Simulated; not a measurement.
Reactions of BrF2HSi (`F[SiH](F)Br`).

Isolated molecules relaxed with PBE0-D4/def2-TZVP; ΔE leaves out vibrations. CBS: MP2 limit from def2 TZ/QZ plus the TZ coupled-cluster correction, frozen cores. This one scheme is used for every species. Functionals use def2-TZVPP. Elements past krypton have def2 core potentials. For Br, In, Sn outer-core shells are correlated without core-valence functions, which leaves a few kJ/mol of doubt a bond. Scalar relativity is left out up to krypton. Each species was taken in one conformer, which may not be the lowest. Close contacts that the SMILES don't draw, and that count in the energies: N···Si 2.35 Å in `Br[SiH]1C=NC1`.

| reaction | ωB97M-V (kJ/mol) | MP2/CBS(def2) (kJ/mol) | r2SCAN-D4 (kJ/mol) |
| --- | --- | --- | --- |
| `F[SiH](F)Br` + `BOC1CO1` → `BO[Si](F)(F)Br` + `C1CO1` | -155 | -166 | -155 |
| `F[SiH](F)Br` + CH₃OH → `OC[SiH](F)F` + HBr | 106 | 118 | 109 |
| `F[SiH](F)Br` + `O[SiH2]F` → `F[SiH2]O[SiH](F)F` + HBr | -39 | -36 | -38 |
| `F[SiH](F)Br` + `[SiH3]O[SiH2][SiH3]` → `F[Si](F)([SiH3])Br` + disiloxane | -3 | -2 | -1 |
| `F[SiH](F)Br` + `C[NH][SnH2][F]` → `CN[SiH](F)Br` + `[F][SnH2][F]` | 14 | 22 | 14 |
| `F[SiH](F)Br` + `O=C[SiH2][SiH2]F` → `F[SiH2][SiH](F)Br` + `O=C[SiH2]F` | 34 | 32 | 36 |
| `F[SiH](F)Br` + `C=C[SiH2][SiH2]O` → `C=C[SiH](F)Br` + `O[SiH2][SiH2]F` | 18 | 18 | 21 |
| `F[SiH](F)Br` + `Br[SiH]1C=NC1` → `F[Si](F)(Br)Br` + `C1=NC[SiH2]1` | 18 | 21 | 20 |
| `F[SiH](F)Br` + `[SiH3][O][InH2]` → `F[Si](F)(Br)[O][InH2]` + SiH₄ | -54 | -49 | -54 |
| `F[SiH](F)Br` + `N[SiH](O)O` → `O[SiH](O)N[SiH](F)F` + HBr | 9 | 15 | 11 |

Task: Give the CCSD(T)/CBS values in the same order. (An estimate is asked.)

Result: Computed: -161, 111, -42, -1, 21, 34, 18, 19, -52, 11 kJ/mol.

Largest T1 diagnostic: 0.015, for `[SiH3][O][InH2]`.

Wall times of runs on species here (2 to 13 atoms): PBE0-D4/def2-TZVPP single point (29 runs), 0.45 to 10 s each on 2 to 4 threads, plus one NVIDIA H100 GPU for one of the runs; PBE0-D4/def2-TZVP vibrational analysis (22 runs), 3.5 s to 3.1 min each on 2 to 4 threads, plus one NVIDIA H100 GPU for 2 of the runs. They ran on various AMD EPYC, Arm Neoverse and Intel Xeon processors (where recorded). Some hosts and some GPUs were shared, and the program was a development build.
